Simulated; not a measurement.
The numbers below are computed, except where a source is named.
Ru3+, 41 electrons, occupied as [Kr] 4d5.

Code: a radial shooting solver on a logarithmic mesh with Libxc functionals. Model: Dirac Kohn-Sham, RPBE, spin-unpolarised, spherical densities, point nucleus; open shells fill j = l - 1/2 first.

Energy parts (eV):
part                       energy
total                 -123262.428
kinetic                128278.045
electron-nucleus      -296763.296
Hartree                 48839.447
exchange-correlation    -3616.624

Orbitals (lengths in bohr, moments of r in powers of bohr; r(max) is where P^2 peaks):
orbital  occ.  eigenvalue (eV)   r(max)     <r^2>   <1/r>      <r^4>  small-component weight
1s1/2       2        -21962.81  0.02171  0.001509   45.88  5.907e-06                2.59e-02
2s1/2       2        -3187.485   0.1230   0.02495   10.50   0.001074                5.35e-03
2p1/2       2        -2947.444  0.09549   0.01876   10.47  0.0007080                5.35e-03
2p3/2       4        -2816.542  0.09948   0.02011   9.920  0.0008016                5.16e-03
3s1/2       2        -590.4870   0.3617    0.1854   3.626    0.05302                1.46e-03
3p1/2       2        -497.4344   0.3486    0.1821   3.527    0.05388                1.40e-03
3p3/2       4        -475.2146   0.3581    0.1918   3.394    0.05963                1.35e-03
3d3/2       4        -310.7624   0.2995    0.1748   3.217    0.05834                1.24e-03
3d5/2       6        -306.4323   0.3023    0.1778   3.182    0.06027                1.22e-03
4s1/2       2        -110.8529   0.9133     1.157   1.359      2.001                3.51e-04
4p1/2       2         -82.9184   0.9630     1.357   1.243      2.860                3.03e-04
4p3/2       4         -79.4450   0.9870     1.427   1.204      3.166                2.90e-04
4d3/2       4         -37.4432    1.163     2.416  0.9232      10.36                1.81e-04
4d5/2       1         -37.0294    1.173     2.459  0.9142      10.72                1.79e-04

The highest occupied level is 4d5/2 at -37.029 eV. The density falls to 0.001 e/bohr^3 at r = 3.23 bohr.

Cost: the calculation behind this took 0.16 s of wall time on one thread (processor not recorded).
